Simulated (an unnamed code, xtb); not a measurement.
One start relaxed at several levels (xtb for GFN2-xTB, else the unnamed code in def2-TZVP; correlated levels with the program's default frozen cores; the unnamed code runs restricted): [BH4O3]+ (intended: SMILES OB(O)[OH2+]), positions of B2 and O3 exchanged.

```xyz
8

O      0.7571     0.5087    -1.1600
B     -1.3248     0.6597    -0.0311
O     -0.1066     0.2512    -0.2125
O      0.5418    -0.6940     0.8075
H      0.5876     1.1408    -1.8622
H     -1.9148     0.5199     0.7079
H      1.4266    -0.9837     0.5154
H      0.0330    -1.4025     1.2350
```
Charge +1, spin multiplicity 1.

MP2 started from a stationary point reached with PBE/def2-TZVP. Bonds are judged by distance (1.2 times the sum of covalent radii, 1.32 for bridging hydrogen, 1.5 where pieces are held stiffly; atoms across a flat four-ring of two O, N, S or halogen bridges, and doubly bridged s-block atoms, are not joined).

| level | first stationary point | lowering from it (kcal/mol) | final structure | point group | B–O bonds (Å) | O–O bonds (Å) | B–H bonds (Å) | lowest mode (cm⁻¹) | rough cost (core-s, shared machine) |
|---|---|---|---|---|---|---|---|---|---|
| GFN2-xTB | minimum | 0.0 | OOB[OH2+] | Cs | 1.305 to 1.422 | 1.414 | 1.161 | 183 | - |
| PBE | minimum | 0.0 | OOB[OH2+] | C1 | 1.342 to 1.455 | 1.463 | 1.184 | 178 | 100 |
| PBE0 | minimum | 0.0 | OOB[OH2+] | C1 | 1.327 to 1.448 | 1.421 | 1.177 | 90 | 200 |
| MP2 | minimum | 0.0 | OOB[OH2+] | C1 | ? | ? | ? | ? | 300 (from a pre-relaxed start) |

Q: Estimate the withheld MP2 entries.

A: 
- MP2, B–O bonds (Å): 1.337 to 1.454
- MP2, O–O bonds (Å): 1.448
- MP2, B–H bonds (Å): 1.174
- MP2, lowest mode (cm⁻¹): 150

GFN2-xTB: Another start of this set ends 82.1 kcal/mol lower at this level (the intended structure, SMILES OB(O)[OH2+]; C1).
PBE: Another start of this set ends 104.4 kcal/mol lower at this level (the intended structure, SMILES OB(O)[OH2+]; C1).
PBE0: Another start of this set ends 110.1 kcal/mol lower at this level (the intended structure, SMILES OB(O)[OH2+]; C1).
MP2: Another start of this set ends 115.3 kcal/mol lower at this level (the intended structure, SMILES OB(O)[OH2+]; C1).
